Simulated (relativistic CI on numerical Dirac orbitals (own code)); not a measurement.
Slater and spin-orbit integrals, Ts⁶²⁺

Method of calculation: Dirac-Coulomb-Breit CI, separate exchange-only KLI orbitals for each configuration, a model potential for QED, unscaled Slater integrals (own radial code, finite nucleus).

Slater integrals F^k, G^k are unscaled and averaged over j, outside the closed core [Ar] 3d10; ζ comes from projecting the Hamiltonian with its Breit term on Σ l·s of the shell.

- 4s²4p⁶4d¹⁰4f⁹: F^2(4f,4f) = 488720, F^4(4f,4f) = 320840, F^6(4f,4f) = 235390, ζ(4f) = 119400 cm⁻¹; <r>(4f) = 0.2181, <r^2>(4f) = 0.05397 (bohr units).
- 4s²4p⁶4d⁹4f¹⁰: ζ(4d) = 545560, F^2(4f,4f) = 488160, F^4(4f,4f) = 320450, F^6(4f,4f) = 235100, F^2(4d,4f) = 425120, F^4(4d,4f) = 275310, G^1(4d,4f) = 420620, G^3(4d,4f) = 293900, G^5(4d,4f) = 217080, ζ(4f) = 118820 cm⁻¹; <r>(4d) = 0.2359, <r^2>(4d) = 0.06389, <r>(4f) = 0.2183, <r^2>(4f) = 0.05408 (bohr units).
- 4s²4p⁵4d¹⁰4f¹⁰: ζ(4p) = 5.7274e+06, F^2(4f,4f) = 488280, F^4(4f,4f) = 320530, F^6(4f,4f) = 235160, F^2(4p,4f) = 439850, G^2(4p,4f) = 348000, G^4(4p,4f) = 254990, ζ(4f) = 118630 cm⁻¹; <r>(4p) = 0.2275, <r^2>(4p) = 0.05936, <r>(4f) = 0.2183, <r^2>(4f) = 0.05405 (bohr units).

Averages of the first 8 configurations, taken without configuration mixing, which lowers the lowest level and can move excited configurations by several eV; other configurations of the list can lie among them:

```
   Configuration  Parity  States  Average energy above the lowest level (eV)
   4s²4p⁶4d¹⁰4f⁹     odd    2002                                       128.4
   4s²4p⁶4d⁹4f¹⁰    even   10010                                       721.3
  4s²4p⁵4d¹⁰4f¹⁰     odd    6006                                      1581.5
4s²4p⁶4d¹⁰4f⁷5s²     odd    3432                                      1364.3
   4s4p⁶4d¹⁰4f¹⁰    even    2002                                      2552.6
     4p⁶4d¹⁰4f¹¹     odd     364                                      4982.5
   4p⁶4d¹⁰4f¹⁰5s    even    2002                                      5595.0
   4p⁶4d¹⁰4f⁹5s²     odd    2002                                      6226.6
```

Cost: the calculation behind this took 1.3 s of wall time on one thread (processor not recorded).
